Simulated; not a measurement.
Bh XVIII, 90 electrons, occupied as [Hg] 5f(5/2: 6, 7/2: 2) 6p(1/2: 2, 3/2: 0) (not the ground configuration).

Method: Dirac Kohn-Sham, PBE, spin-unpolarised, spherical densities, finite nucleus; Fermi nuclear charge, rms radius 5.97 fm (estimated from 0.836 A^(1/3) + 0.57 fm); computed with a radial shooting solver on a logarithmic mesh with Libxc functionals.

Energy parts (hartree):
| part | energy |
|---|---|
| total | -41699.0488 |
| kinetic | 56778.9443 |
| electron-nucleus | -111761.2270 |
| Hartree | 13909.2823 |
| exchange-correlation | -626.0484 |

Orbitals (lengths in bohr, moments of r in powers of bohr; r(max) is where P^2 peaks):
orbital  occ.  eigenvalue (hartree)       <r^4>    r(max)      <r>  <1/r>
1s1/2       2             -6232.830   8.338e-08  0.005945  0.01070  166.1
2s1/2       2             -1249.158  0.00001033   0.03779  0.04394  43.79
2p1/2       2             -1214.599   5.528e-06   0.02538  0.03454  44.11
2p3/2       4             -906.2702  0.00001446   0.03652  0.04705  27.22
3s1/2       2             -339.7778   0.0003692    0.1081   0.1157  15.53
3p1/2       2             -323.1635   0.0003014   0.09875   0.1074  15.52
3p3/2       4             -249.3917   0.0006029    0.1204   0.1297  11.02
3d3/2       4             -223.3459   0.0003666   0.09142   0.1108  10.92
3d5/2       6             -210.0302   0.0004397   0.09685   0.1170  10.19
4s1/2       2             -103.6224    0.006997    0.2392   0.2485  6.644
4p1/2       2             -95.64112    0.006815    0.2337   0.2444  6.555
4p3/2       4             -74.97236     0.01242    0.2737   0.2856  5.022
4d3/2       4             -62.49167     0.01198    0.2598   0.2776  4.854
4d5/2       6             -58.99172     0.01391    0.2704   0.2888  4.593
4f5/2       6             -42.59007     0.01183    0.2226   0.2687  4.373
4f7/2       8             -41.57829     0.01268    0.2271   0.2740  4.276
5s1/2       2             -34.89416      0.1029    0.4789   0.4937  3.074
5p1/2       2             -31.41085      0.1135    0.4848   0.5033  2.973
5p3/2       4             -25.57700      0.2006    0.5599   0.5817  2.391
5d3/2       4             -20.42459      0.2624    0.5810   0.6150  2.203
5d5/2       6             -19.54038      0.3018    0.6023   0.6376  2.102
5f5/2       6             -13.41261      0.5307    0.6489   0.7181  1.794
5f7/2       2             -13.21571      0.5634    0.6596   0.7296  1.760
6s1/2       2             -14.77374       1.321    0.9233   0.9456  1.495
6p1/2       2             -13.40227       1.591    0.9609   0.9884  1.418
6p3/2       0             -11.73269       2.579     1.096    1.119  1.202

The highest occupied level is 5f7/2 at -359.62 eV. The electron density at the nucleus is 2.245e+07 e/bohr^3.

The run behind this took 0.17 s on one thread (processor not recorded).
